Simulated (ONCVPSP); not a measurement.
**Pseudopotential generation for indium: ONCV, PBE, fully relativistic.**

Input for ONCVPSP 4.0.1:

```
# ATOM AND REFERENCE CONFIGURATION
# atsym  z   nc   nv     iexc    psfile
  In 49.00    9    2        4      upf
#
#   n    l    f
    1    0    2.00
    2    0    2.00
    2    1    6.00
    3    0    2.00
    3    1    6.00
    3    2   10.00
    4    0    2.00
    4    1    6.00
    4    2   10.00
    5    0    1.50
    5    1    1.50
#
# PSEUDOPOTENTIAL AND OPTIMIZATION
# lmax
    1
#
#   l,   rc,      ep,       ncon, nbas, qcut
    0    1.60    0.00    4    7    3.80
    1    2.85    0.00    4    9    3.30
#
# LOCAL POTENTIAL
# lloc, lpopt,  rc(5),   dvloc0
    0    5    1.60    0.00
#
# VANDERBILT-KLEINMAN-BYLANDER PROJECTORs
# l, nproj, debl
    0    0    3.70
    1    2    1.80
#
# MODEL CORE CHARGE
# icmod, fcfact, rcfact
    3    5.50    1.45
#
# LOG DERIVATIVE ANALYSIS
# epsh1, epsh2, depsh
   -2.00    5.00    0.02
#
# OUTPUT GRID
# rlmax, drl
    6.00    0.01
#
# TEST CONFIGURATIONS
# ncnf
    4
# nvcnf
#   n    l    f
    2
    5    0    2.00
    5    1    1.00
#
    2
    5    0    2.00
    5    1    0.00
#
    2
    5    0    1.00
    5    1    0.00
#
    2
    5    0    1.00
    5    1    1.00
#
```

Command:

```bash
oncvpspr.x < In.dat > In.out
```

Resulting log (shortened: citation, most of the input echo, consistency checks and plot data are left out):

```
ONCVPSP  (Optimized Norm-Conservinng Vanderbilt PSeudopotential)
relativistic version 4.0.1

#   n    l    f        energy (Ha)
    1    0    2.00    -1.0193396D+03
    2    0    2.00    -1.5260699D+02
    2    1    6.00    -1.3456222D+02    -1.4231182D+02
    3    0    2.00    -2.8985394D+01
    3    1    6.00    -2.3432052D+01    -2.4831846D+01
    3    2   10.00    -1.5801796D+01    -1.6088566D+01
    4    0    2.00    -4.4258893D+00
    4    1    6.00    -2.8256331D+00    -3.0699337D+00
    4    2   10.00    -7.0187622D-01    -7.3354806D-01
    5    0    1.50    -3.2046046D-01
    5    1    1.50    -1.0224494D-01    -1.1401393D-01

Reference configufation results
  iterations    21
  all-electron total energy (Ha)   -5.88310872D+03

Begin loop to  construct optimized pseudo wave functions
and semi-local pseudopoentials for all angular momenta

Calculating optimized projector #   1

 for l=   0

    Fraction of norm inside rc  0.117939
    Optimizing pswf for qcut=   3.79 a_B^-1,  ecut=   7.18 Ha

optimize: ERROR ps0norm > uunorm, code will stop
```

The run stopped because the continuity conditions at rc already need more norm inside rc than the all-electron wave has, so norm conservation cannot be met.

The run took about 0.27 s on one core of a shared server CPU.
